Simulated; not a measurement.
Calculated with an electronic-structure code (gas phase, PBE0-D4/def2-TZVP geometries, no zero-point term in ΔE). CCSD(T)/CBS is the MP2 limit (def2-TZVPP, def2-QZVPP) plus CCSD(T) − MP2 in def2-TZVPP, frozen cores. DFT in def2-TZVPP. B3LYP here is the variant with VWN-RPA as its local correlation; programs differ in this. Each species was taken in one conformer, which may not be the lowest.

Consider the redistribution: `CB(Cl)N([SiH3])[SiH3]` + `FB[SiH3]` → `CB([SiH3])Cl` + `FBN([SiH3])[SiH3]`.

(1) Is it downhill or uphill in electronic energy at CCSD(T)/CBS, and by how much? (An estimate is asked.)

(2) What do these levels give: LDA (SPW92), revPBE-D4, r2SCAN-D4, B3LYP-D4, r2SCAN0-D4, BHLYP-D4, LC-ωPBE, SCS-MP2/def2-TZVPP, CCSD/def2-TZVPP, HF/def2-QZVPP, SCS-MP2/def2-QZVPP, MP2/CBS(def2)? (Estimate.)

Largest T1 diagnostic among the species: 0.014.

Results:

(1) The calculation gave: Downhill: ΔE = -21.8 kJ/mol.

(2) The program gave: LDA (SPW92) -19.6, revPBE-D4 -17.7, r2SCAN-D4 -25.0, B3LYP-D4 -22.2, r2SCAN0-D4 -24.5, BHLYP-D4 -23.6, LC-ωPBE -23.0, SCS-MP2/def2-TZVPP -21.9, CCSD/def2-TZVPP -23.1, HF/def2-QZVPP -32.6, SCS-MP2/def2-QZVPP -22.3, MP2/CBS(def2) -20.8 kJ/mol.

Leaving LDA and LC-ωPBE aside and taking each functional with its dispersion term where it has one, the values, not all of them listed here, spread over 7.8 kJ/mol, from B2PLYP to revPBE-D4. LDA lies +5.1 kJ/mol from PBE without D4. The D4 term adds +6.4 kJ/mol with B3LYP and +3.7 kJ/mol with PBE0; it sums over pairs of atoms, weighted by their polarisabilities, and B3LYP, whose exchange is more repulsive, gets the larger term. In def2-TZVPP, CCSD(T) changes the Hartree–Fock value by +11.1 kJ/mol (the triples alone add +1.7 kJ/mol) and MP2 changes it by +12.1 kJ/mol.

Wall times of runs on species here (7 to 15 atoms): revPBE-D4/def2-TZVPP single point (4 runs), 1 to 15 s each on 2 to 4 threads, plus one NVIDIA H100 GPU for one of the runs; PBE0-D4/def2-TZVP vibrational analysis (4 runs), 35 s to 7.9 min each on 2 to 4 threads, plus one NVIDIA H100 GPU for one of the runs. The processor wasn't recorded. Some GPUs were shared with other jobs. The program was a development build.
